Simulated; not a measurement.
```yaml
crystal:
  periodic: [false, false, false]
  atoms:
    - {symbol: Li, position_ang: [-1.102941, -1.097484, -3.908586]}
    - {symbol: I, position_ang: [-1.649670, -1.642574, -1.299693]}
    - {symbol: Li, position_ang: [-1.164911, -1.162052, 1.429438]}
    - {symbol: I, position_ang: [-1.546589, -1.545055, 4.144066]}
    - {symbol: I, position_ang: [-1.547786, 1.549398, -4.142317]}
    - {symbol: Li, position_ang: [-1.163468, 1.166226, -1.427928]}
    - {symbol: I, position_ang: [-1.642191, 1.648172, 1.302338]}
    - {symbol: Li, position_ang: [-1.093848, 1.100526, 3.910361]}
    - {symbol: I, position_ang: [1.542515, -1.550529, -4.143055]}
    - {symbol: Li, position_ang: [1.160388, -1.165711, -1.428940]}
    - {symbol: I, position_ang: [1.643778, -1.648061, 1.299515]}
    - {symbol: Li, position_ang: [1.100167, -1.100293, 3.908454]}
    - {symbol: Li, position_ang: [1.097930, 1.096513, -3.910235]}
    - {symbol: I, position_ang: [1.646577, 1.643369, -1.302207]}
    - {symbol: Li, position_ang: [1.166704, 1.162295, 1.427476]}
    - {symbol: I, position_ang: [1.553334, 1.545260, 4.141313]}
basis:
  gaussian: {orbitals: def2-TZVP}
magnetization: {spin_polarized: true, initial_magnetization: 2}
hamiltonian: {xc: pbe0, dispersion: d4}
scf: {omitted_lower_state_checks: [starts]}
output: {orbitals: {seedname: orbitals}}
```

```sh
$ dft run in.yaml --threads 4 --pin off --events-out ev --progress --plain --max-ram 6963MiB
```

Question: Does this run fit into the memory that it is given?

Answer: No. It has 512 basis functions, and the program plans for 13 GiB where 7 GiB are given.

Timing: the PBE0-D4/def2-TZVP single point behind this (16 atoms in its input) lasted 20 s of wall time on 4 threads of Arm Neoverse V2. The host was shared, so the time is rough. The program was a development build.
